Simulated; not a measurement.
Input (RPA@PBE/def2-QZVPP):
A basis named .json is the Basis Set Exchange file of that set.

Input:
```yaml
crystal:
  periodic: [false, false, false]
  atoms:
    - {symbol: Si, position_ang: [0.00296417, -0.00425740, 0.93626949]}
    - {symbol: Br, position_ang: [1.06311508, -1.61260081, -0.19795821]}
    - {symbol: Br, position_ang: [-1.06430074, 1.61430377, -0.17654958]}
basis:
  gaussian:
    orbitals: def2-QZVPP.json
hamiltonian:
  xc: pbe
magnetization: {spin_polarized: true, initial_magnetization: 2}
correlation: {method: rpa, electrons: outside_noble_gas}
```

Output:

```
Functional definition: PBE
integrals: 0.77 GiB planned
1612 factors; integrals over basis functions are off by at most 3.7e-4 eV
mean field: 1.32 GiB planned
mean field evaluation 1: about -147947.8762 eV, gradient 1.3e1 eV
mean field evaluation 2: about -147947.8738 eV, gradient 1.3e1 eV
mean field evaluation 4: about -147948.4277 eV, gradient 4.6e0 eV
mean field evaluation 8: about -147948.5458 eV, gradient 3.9e-1 eV
mean field evaluation 16: about -147948.5464 eV, gradient 1.4e-4 eV
mean field -147948.54639302 eV, -5437.0087968168 hartree, gradient 4.2e-6 eV, S^2 2.003741; 0 other end points of the search recorded, 0 dependent functions left out
33 core orbitals not correlated
reference -147862.08239837 eV, -5433.8313036209 hartree; 10, 8 occupied and 205, 207 virtual orbitals, 1612 factors
Total energy: -147883.01859276 eV, -5434.6006945738 hartree
```

This is an excited triplet: at this geometry the singlet lies 1.89 eV lower at RI-MP2/CBS(def2-TZVPPD,def2-QZVPPD)+[CCSD(T)-MP2]/def2-TZVPPD.
